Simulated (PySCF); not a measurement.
Al2(mu-H)2(H)4 (Al2H6), SMILES [AlH3].[AlH3] (of the two monomers; the molecule is their bridged dimer), neutral, multiplicity 1.

The structure is a stationary point at PBE0-D3(BJ)/def2-TZVP. The isomer is the one that the SMILES or the coordinates give; other isomers of the formula were not compared.

Two levels are set side by side: TDA-PBE/def2-SVPD (PySCF) and TDA-M06-2X/def2-SVPD (PySCF). Vertical, same geometry. The lowest singlet is HOMO→LUMO 100 % with PBE and HOMO→LUMO 93 % with the other functional; states are paired by order. Differences are taken from unrounded values.

```json
[
 {"quantity": "lowest singlet excitation (eV)", "TDA-PBE": "5.53"},
 {"quantity": "lowest triplet excitation (TDA) (eV)", "TDA-PBE": "5.23"},
 {"quantity": "first bright state (f over 0.05) (eV)", "TDA-PBE": "7.01"},
 {"quantity": "its oscillator strength", "TDA-PBE": "0.06"}
]
```

Q: These are the TDA-PBE values. What does TDA-M06-2X give? (The exact figures need the calculation; the answer reports its results.)

A: 
```json
[
 {"quantity": "lowest singlet excitation (eV)", "TDA-M06-2X": "6.44", "TDA-PBE minus TDA-M06-2X": "-0.92"},
 {"quantity": "lowest triplet excitation (TDA) (eV)", "TDA-M06-2X": "6.08", "TDA-PBE minus TDA-M06-2X": "-0.85"},
 {"quantity": "first bright state (f over 0.05) (eV)", "TDA-M06-2X": "8.18", "TDA-PBE minus TDA-M06-2X": "-1.17"},
 {"quantity": "its oscillator strength", "TDA-M06-2X": "0.24", "TDA-PBE minus TDA-M06-2X": "-0.18"}
]
```

Functionals without exact exchange tend to place singlet excitations lower, as here. Differences between two approximate levels are no errors against the true value.

Rough cost on one machine, each run with all the roots and properties that it gave: TDA-M06-2X against TDA-PBE about 10 times.
